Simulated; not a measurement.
```yaml
crystal:
  periodic: [false, false, false]
  atoms:
    - {symbol: C, position_ang: [-0.438067, 0.461932, -0.538742]}
    - {symbol: C, position_ang: [0.694603, -0.587045, -0.564331]}
    - {symbol: S, position_ang: [1.068309, -1.093312, 1.190542]}
    - {symbol: Al, position_ang: [-0.524883, 0.354690, 1.408126]}
    - {symbol: H, position_ang: [-1.318742, 0.131410, -1.093342]}
    - {symbol: H, position_ang: [-0.123632, 1.417183, -0.964516]}
    - {symbol: H, position_ang: [1.616694, -0.195857, -0.994271]}
    - {symbol: H, position_ang: [0.416083, -1.488062, -1.110833]}
    - {symbol: H, position_ang: [-1.301764, 0.952761, 2.650367]}
basis:
  gaussian: {orbitals: ANO-RCC-VTZP, final_grid: {core_spheres: 20, valence_spheres: 16, degree: 47}}
hamiltonian: {xc: {name: B2PLYP}, dispersion: d2}
```

```sh
$ dft run in.yaml --threads 2 --pin off --events-out ev --progress --plain --max-ram 4352MiB
```

(1) How does the program answer? (An estimate is asked.)

Results:

(1) Computed: The input was rejected before any iteration.
```
Error: YAML parse error: error: line 15 column 47: hamiltonian.dispersion: `d2` is not `none`, `rvv10`, `d3bj`, `d3bjatm`, `d4` or a map `{method: …, s8: …, a1: …, a2_bohr: …}` (numbers without units, a2 in bohr) or `{method: …, functional: …}`
13 | basis:
14 |   gaussian: {orbitals: ANO-RCC-VTZP, final_grid: {core_spheres: 20, valence_spheres: 16, degree: 47}}
15 | hamiltonian: {xc: {name: B2PLYP}, dispersion: d2}
```
